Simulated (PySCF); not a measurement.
# Identify the compound

The spectra below were simulated for a compound C₆H₁₃N₃Si.

1H NMR (600 MHz, computed): δ 8.51 (br s, 1H), 2.56 (s, 3H), 0.32 (s, 9H).

13C{1H} NMR (computed): δ 156.9 (C), 151.1 (C), 13.0 (CH3), -0.9 (CH3).

A single conformation, relativity neglected, one averaged value for each set of equivalent atoms, no solvent. NMR shieldings at PBE0/pcSseg-1/GIAO; GFN2-xTB structure; PySCF 2.14.

Chemical shifts δ = σref − σ; 1H (31.72 ppm) and 13C (186.93 ppm) against TMS, all at this level.

Which of these isomers gave the spectra?
A. Cc1cnn([Si](C)(C)C)n1
B. Cc1nnc([Si](C)(C)C)[nH]1
C. Cn1cc([Si](C)(C)C)nn1

Answers

B. 

The formula gives 3 degrees of unsaturation (1 ring in the answer). 4 carbon signals for 6 carbons: some carbons are equivalent by symmetry or fast rotation. Carbon types of the structure: 2 × C, 4 × CH3, leaving 1 H on heteroatoms. δC 156.9, 151.1: substituted aromatic carbon next to a ring nitrogen. δC 13.0: methyl carbon on an aromatic ring; aliphatic region, no heteroatom directly attached. δC -0.9: methyl carbon bonded to Si; an electropositive neighbour leaves it electron-rich and shielded. δH 8.51: hydrogen on a pyrrole-type ring nitrogen; exchangeable, gas-phase position. δH 2.56: hydrogen on a methyl carbon on an aromatic ring; benzylic-type position, deshielded by the ring.

The others: Cc1cnn([Si](C)(C)C)n1 would give 3 signals for carbon-bound and other non-exchanging H, not 2; Cn1cc([Si](C)(C)C)nn1 would give 3 signals for carbon-bound and other non-exchanging H, not 2.

OH/NH shifts are gas-phase values; hydrogen bonding in solution moves them, usually downfield. Shifts are as computed. Against solution values, carbons near 30 ppm lie about +3 ppm off and those near 130 ppm about +5 ppm. Of 1211 compounds with measured shifts, 218 miss one by over three times the rms of a fit or turn the order of signals round; such compounds aren't used in these exercises. Multiplicities follow the n + 1 count of equivalent neighbours, as no J values were calculated; m marks all less simple cases, F and P coupling included.

Cost: 3 timed runs behind this (PBE0/pcSseg-1 NMR shielding; inputs of 23 atoms) took 40 to 92 s of wall time each, on one thread of Arm Neoverse N1 or Arm Neoverse V1 (where recorded). Some hosts were shared with other jobs, which can slow a run.
